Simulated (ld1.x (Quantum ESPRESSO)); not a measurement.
## Configuration tests for Fe (ultrasoft)

- Element: iron
- Generator: ld1.x (Quantum ESPRESSO) 7.5
- Type: ultrasoft
- Functional: LDA (PZ)
- Relativity: scalar-relativistic
- Frozen core: [Ne]
- Valence charge: 16
- Reference configuration: 3s2 3p6 3d6 4s1 4p0 (charge +1)
- Partial waves: 3s (bound): rcut 1.15, rcutus 1.30 bohr; 4s (bound): rcut 1.15, rcutus 1.30 bohr; 3p (bound): rcut 1.20, rcutus 1.55 bohr; 4p (bound, empty): rcut 1.20, rcutus 1.55 bohr; 3d (bound): rcut 1.00, rcutus 1.30 bohr; 3d channel at 0.3 Ry: rcut 1.00, rcutus 1.30 bohr
- Local potential: all-electron potential smoothed inside 1.00 bohr (lloc = -1)
- Core correction: Bessel-smoothed model core, default radius (core density twice the valence density)
- Augmentation charge: built from norm-conserving waves at rcut, not smoothed further

Energies are relative to the spin-unpolarised reference configuration 3s2 3p6 3d6 4s1 4p0; without spin polarisation the order of configurations can differ from experiment. Not all tests gave a result: test run stopped at test 5 of 9 (negative rho).

Its overlap operator is not positive definite in a basis up to 400 Ry (lowest eigenvalue p -1.32), so the file is unfit for use: the generalised eigenproblem breaks down once the basis is large enough, and its test numbers describe a broken file.

```csv
valence configuration,charge,ΔE all-electron (eV),error AE − PS (meV)
3s2 3p6 3d6 4s2 4p0,0,-8.981,-1076
3s2 3p6 3d6 4s0 4p0,+2,16.492,+2691
3s2 3p6 3d5 4s0 4p0,+3,51.021,+2533
3s2 3p6 3d6 4s1 4p1,0,-4.803,-152
```

Levels in the configuration 3s2 3p6 3d6 4s1 4p1:

| level | all-electron (eV) | pseudo (eV) |
| --- | --- | --- |
| 3s | -95.237 | -96.793 |
| 3p | -61.655 | -63.206 |
| 3d | -9.419 | -10.916 |
| 4s | -6.565 | -5.111 |
| 4p | -2.254 | -2.279 |

These tests converged, but a pseudo level misses the all-electron one widely, so the file describes the atom poorly there or has found another state: 3s2 3p6 3d6 4s2 4p0: 3d by 2.2 eV; 3s2 3p6 3d6 4s0 4p0: empty 4s by 3.4 eV; 3s2 3p6 3d5 4s0 4p0: empty 4s by 4.5 eV; 3s2 3p6 3d6 4s1 4p1: 4s by 1.5 eV.

A Bessel basis up to 400 Ry misses an occupied level by 2.67 Ry, so cutoffs and ghosts were not judged.  The potential misses its own reference levels by up to 2.1 eV, so it is not fit for use.

Cost: the calculation behind this needed 2.1 s on one thread (processor not recorded).
